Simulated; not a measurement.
B₄C⁺: single points at one geometry.

```yaml
crystal:
  periodic: [false, false, false]
  atoms:
    - {symbol: B, position_ang: [-1.476944, -0.521717, 0.058793]}
    - {symbol: B, position_ang: [1.178395, -0.161947, -0.076648]}
    - {symbol: B, position_ang: [0.754811, 1.373543, 0.027488]}
    - {symbol: B, position_ang: [-0.032224, -1.190071, -0.059909]}
    - {symbol: C, position_ang: [-0.424048, 0.500192, 0.050265]}
basis:
  gaussian: {orbitals: def2-SVP, initial_orbitals: start.molden}
total_charge: 1
magnetization: {spin_polarized: true, initial_magnetization: 1}
hamiltonian: {xc: pbe, dispersion: d4}
scf: {omitted_lower_state_checks: [starts]}
output: {orbitals: {seedname: orbitals}}
```

The file start.molden holds the orbitals of an earlier run on this structure, at another level or in another basis.

```sh
$ dft run in.yaml --threads 4 --pin off --events-out ev --progress --plain --max-ram 3916MiB
```

Shortened log:

```
Functional definition: PBE
774 factors; their error is unknown
mean field evaluation 1: about -3717.1764 eV, gradient 3.6e0 eV
mean field evaluation 2: about -3717.2849 eV, gradient 1.2e-1 eV
mean field evaluation 4: about -3717.2568 eV, gradient 2.7e-3 eV
mean field -3717.25681819 eV, -136.6066684213 hartree, gradient 5.1e-6 eV, S^2 0.835777; 0 other end points of the search recorded, 0 dependent functions left out
reference -3717.25685643 eV, -136.6066698266 hartree; 13, 12 occupied and 57, 58 virtual orbitals, 774 factors
Total energy: -3717.36903423 eV, -136.6107922848 hartree
Checks for a lower state left out: starts
```

Run time 0.7 s (4 threads of Arm Neoverse V2 on a shared host).

The first input with `gaussian: {orbitals: def2-TZVP, initial_orbitals: start.molden}`, `hamiltonian: {xc: {name: PBE-QIDH}}` and without the key `output` (abridged; 2.7 s):

```
Functional definition: PBE-QIDH
mean field -3715.65630271 eV, -136.5478505624 hartree, gradient 2.6e-6 eV, S^2 1.149667
5 core orbitals not correlated: weight in the atoms' cores, before any rotation towards them, 1.000 or more for the frozen orbitals, at most 0.000 for the correlated occupied ones
second order -13.77344466 eV of doubles, -0.00000000 eV of singles
Total energy: -3720.24746585 eV, -136.7165726956 hartree
Checks for a lower state left out: starts
```

Geometry: PBE0-D4/def2-SVP.

Correlated methods freeze 5 core orbitals. At PBE-D4/def2-SVP, PBE-QIDH/def2-TZVP the charge 1 doublet is spin-contaminated (final ⟨S²⟩ up to 1.15, 0.75 for a pure state). The structure comes from a short search, and lower isomers may exist.
